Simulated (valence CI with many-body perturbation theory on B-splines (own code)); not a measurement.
## Mc XII: key properties

Level of theory: valence CI with perturbative core correlation (CI+MBPT): four valence electrons over a frozen Dirac-Fock core [Rn] 5f14, a basis of 7 s, 7 p, 8 d, 6 f, 4 g, 1 h functions for each j, with the one-electron correlation potential Σ1 (screened to all orders), the two-electron term Σ2, the three-electron term Σ3, Breit, model QED; selected single and double excitations, second order for the rest, scaled by the run's own slope (own B-spline code, finite nucleus).

No measured levels were compared; by estimate terms of the open shell hold to 2 to 4 % of their energy, and close levels can change places. Excitations out of the core, of the other parity, are not computed and may begin above about 44.4 eV (a cautious bound); beyond it only levels of the ground parity were kept, without lifetimes. The start configuration was taken from a lighter ion of the sequence.

Levels are named by their leading jj configuration (3d3/2^4 stands for four electrons in 3d with j = 3/2), which in mixed levels can hold well under half, so a name can repeat and another be missing.

Rates and lifetimes use the calculated energies. Strong lines usually hold to 10 to 20 %, long lifetimes can be off by a factor of two.

**Question.** What is the ground level?

**Answer.** (6d3/2^4) J=0, composition 58 % 6d4 3P + 29 % 6d4 5D + 12 % 6d4 1S.

**Question.** Where does the other parity begin?

**Answer.** At (6d3/2^3 7p1/2) J=2, 328090 cm⁻¹.

**Question.** Among levels below 358300 cm⁻¹, which E1 lines absorb most strongly from the ground level?

**Answer.** to (6d3/2^3 7p1/2) J=1 at 29.56 nm, f = 0.714.

**Question.** How well does LS coupling describe the low levels?

**Answer.** Among the lowest 20 levels the leading LS term, summed over configurations, holds 47 % on average. For single configurations the figures are 47 % in LS and 94 % in jj coupling. Terms mix most in the J = 3 level at 62786 cm⁻¹, where the leading one holds 29 %.

**Question.** What is the ionisation energy?

**Answer.** 182.95 eV.

**Question.** Name the longest-lived excited levels whose lifetime is computed, and their main decay.

**Answer.** (6d3/2^3 6d5/2) J=3 at 62786 cm⁻¹ lives 487 ms, mostly by M1 to (6d3/2^3 6d5/2) J=2; (6d3/2^2 6d5/2^2) J=6 at 112900 cm⁻¹ lives 401 ms, mostly by E2 to (6d3/2^3 6d5/2) J=4; (6d3/2^3 6d5/2) J=2 at 58397 cm⁻¹ lives 13.7 ms, mostly by M1 to (6d3/2^3 6d5/2) J=1. The lifetime of (6d3/2^3 6d5/2) J=4 is too uncertain to give, and may be longer.

The calculation behind this took 12 min of wall time on one thread of Intel Xeon at 2.3 GHz. The host was shared, so the time is rough.
